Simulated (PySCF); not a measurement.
Ru(C5H4Me)(CO)2F, C₈H₇FO₂Ru (singlet state).
Structure used (PBE0-D3(BJ)/def2-SVP), in Å, numbered top down from 1:
```
atom  x, y, z in Å
Ru1   -0.1225    0.4259   -0.9066
C2     0.1006   -0.8209    1.0072
C3    -0.0141   -2.3008    0.9278
C4     1.2852   -0.0625    0.7778
C5     0.9358    1.3337    0.7884
C6    -0.4632    1.4304    1.0149
C7    -0.9841    0.0953    1.1434
H8    -0.2331   -2.5537   -0.1268
H9    -0.8319   -2.6732    1.5592
H10    0.9236   -2.7907    1.2220
H11    2.2822   -0.4779    0.6405
H12    1.6277    2.1682    0.6837
H13   -1.0337    2.3526    1.1161
H14   -2.0210   -0.1746    1.3358
C15    1.0691    1.0077   -2.2157
O16    1.8329    1.3962   -2.9747
C17   -1.5572    1.2167   -1.7939
O18   -2.4485    1.7386   -2.2874
F19   -0.4105   -1.3175   -1.8270
```

Computed with TDDFT B3LYP/def2-SVPD, vertical, gas phase, core orbitals frozen in the response, def2 core potentials past Kr in PySCF. Spin–orbit coupling is left out.

Transition dipole moments from the ground state, in atomic units and in the frame of the coordinates above (overall signs are arbitrary), for the states with f of 0.002 or more among the lowest 9:

```csv
state,E (eV),μx,μy,μz
S3,4.064,-0.051,0.003,-0.315
S5,4.635,0.219,-0.018,-0.034
S6,4.762,0.045,-0.059,0.327
S9,5.073,0.012,-0.122,0.138
```

(1) Work out the oscillator strengths.

(2) Which bond between heavy atoms lies closest to the direction of the S6 transition dipole?

(3) What angle do the transition dipoles of S3 and S6 make?

(4) What peak molar absorption coefficient would the strongest computed level give as a lone Gaussian band 0.3 eV wide at half height?

Answers

(1) f = (2/3) ΔE |μ|² with ΔE in hartree (27.2114 eV).

```csv
state,|μ|² (au),|μ| (D),f
S3,0.102,0.81,0.010
S5,0.049,0.56,0.006
S6,0.112,0.85,0.013
S9,0.034,0.47,0.004
```

(2) Ru1–C2, at 23° from it; next Ru1–C7 at 30°.

(3) |cos θ| = |μa·μb| / (|μa| |μb|) = 0.99, so θ ≈ 10° (taken between 0 and 90°, since the signs are arbitrary).

(4) ε(max) = 2.175×10⁸ f / FWHM, with the width in cm⁻¹. S6: 2.175×10⁸ × 0.0131 / 2420 ≈ 1200 L mol⁻¹ cm⁻¹.

Time and hardware: the TDDFT B3LYP/def2-SVPD run behind this (19 atoms in its input) needed 6.8 min on one thread of Intel Xeon at 2.5 GHz, with a peak memory of 1.6 GiB. The host was shared, so the time is rough.
